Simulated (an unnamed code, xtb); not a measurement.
**C4H4BClN2: which of two isomers lies lower**

Structure X: `Bc1cnc(Cl)cn1`, a singlet. Structure Y: `Bc1cncc(Cl)n1`, a singlet. Both are isolated molecules in the gas phase, relaxed with r2SCAN-D4/def2-SVP; the shapes shown needn't be the lowest conformers.

X (Å):

```yaml
atoms:
  - { symbol: C, position_ang: [-2.0326, -0.5101, -0.1211] }
  - { symbol: C, position_ang: [-1.5077, -1.5059, 0.7279] }
  - { symbol: C, position_ang: [0.0453, -2.0696, -0.7978] }
  - { symbol: C, position_ang: [-0.4440, -1.0838, -1.6862] }
  - { symbol: B, position_ang: [-3.2365, 0.3705, 0.3085] }
  - { symbol: Cl, position_ang: [1.3914, -3.0454, -1.2964] }
  - { symbol: N, position_ang: [-0.4723, -2.2845, 0.3933] }
  - { symbol: N, position_ang: [-1.4657, -0.3208, -1.3471] }
  - { symbol: H, position_ang: [-3.7320, 0.1962, 1.3959] }
  - { symbol: H, position_ang: [-3.6623, 1.2120, -0.4386] }
  - { symbol: H, position_ang: [-1.9476, -1.6757, 1.7184] }
  - { symbol: H, position_ang: [0.0210, -0.9418, -2.6694] }
```

Y (Å):

```xyz
12

C    -1.9882   -0.5210   -0.0970
C    -1.4096   -1.4630    0.7762
C     0.0471   -2.1510   -0.8211
C    -0.5250   -1.2092   -1.7071
B    -3.1585    0.4006    0.3543
Cl    0.1155   -1.1049   -3.3251
N    -0.4020   -2.2714    0.4205
N    -1.5096   -0.4154   -1.3691
H    -3.6294    1.1934   -0.4178
H    -3.5769    0.3024    1.4822
H    -1.7827   -1.5607    1.8026
H     0.8714   -2.7967   -1.1473
```

Quicker runs give these differences E(Y) − E(X): GFN2-xTB +1.83 kJ/mol; HF/STO-3G −1.02 kJ/mol (at GFN2-xTB geometries); r2SCAN-D4/def2-SVP//GFN2-xTB +4.03 kJ/mol.

**Question.** Estimate E(Y) − E(X) at the level CCSD(T)/def2-SVP + ΔMP2/def2-TZVPP.

**Answer.** Too close to call at this level: CCSD(T)/def2-SVP + ΔMP2/def2-TZVPP gives E(Y) − E(X) = +1.74 kJ/mol.

How the difference moves with the method:

```json
{"level": "GFN2-xTB", "geometry": "GFN2-xTB", "E(Y) − E(X) (kJ/mol)": "+1.83", "departure from the last row (kJ/mol)": "+0.09", "job, with rough time for the two": "optimisation"}
{"level": "HF/STO-3G", "geometry": "GFN2-xTB", "E(Y) − E(X) (kJ/mol)": "−1.02", "departure from the last row (kJ/mol)": "−2.76", "job, with rough time for the two": "single point, 0.44 s"}
{"level": "r2SCAN-D4/def2-SVP//GFN2-xTB", "geometry": "GFN2-xTB", "E(Y) − E(X) (kJ/mol)": "+4.03", "departure from the last row (kJ/mol)": "+2.29", "job, with rough time for the two": "single point, 3.4 s"}
{"level": "r2SCAN-D4/def2-SVP", "geometry": "r2SCAN-D4/def2-SVP", "E(Y) − E(X) (kJ/mol)": "+3.92", "departure from the last row (kJ/mol)": "+2.18", "job, with rough time for the two": "optimisation, 28 s"}
{"level": "HF/def2-SVP", "geometry": "r2SCAN-D4/def2-SVP", "E(Y) − E(X) (kJ/mol)": "+2.08", "departure from the last row (kJ/mol)": "+0.33", "job, with rough time for the two": "part of the CCSD(T) run"}
{"level": "MP2/def2-SVP", "geometry": "r2SCAN-D4/def2-SVP", "E(Y) − E(X) (kJ/mol)": "+2.50", "departure from the last row (kJ/mol)": "+0.76", "job, with rough time for the two": "part of the CCSD(T) run"}
{"level": "CCSD(T)/def2-SVP", "geometry": "r2SCAN-D4/def2-SVP", "E(Y) − E(X) (kJ/mol)": "+2.25", "departure from the last row (kJ/mol)": "+0.51", "job, with rough time for the two": "single point"}
{"level": "CCSD(T)/def2-SVP + ΔMP2/def2-TZVPP", "geometry": "r2SCAN-D4/def2-SVP", "E(Y) − E(X) (kJ/mol)": "+1.74", "departure from the last row (kJ/mol)": "", "job, with rough time for the two": "single point, 51 s"}
```

As drawn, both hold the same kinds of bond in the same numbers.

The largest departure from CCSD(T)/def2-SVP + ΔMP2/def2-TZVPP is that of HF/STO-3G, 2.76 kJ/mol. The last row adds to CCSD(T) the change of the MP2 difference between the two basis sets, here −0.51 kJ/mol.

With thermal terms from frequencies at re-optimised GFN2-xTB minima (ideal gas, soft modes damped towards free rotors, one conformer each, 298.15 K, 1 atm): the zero-point term adds −0.46 kJ/mol; ΔH is +1.55 and ΔG +0.39 kJ/mol.

The correlated steps freeze 12 core orbitals. Run with the unnamed code, xtb 6.7.1; the last row on 2 threads of Intel(R) Xeon(R) 6975P-C (Granite Rapids) on a shared host.
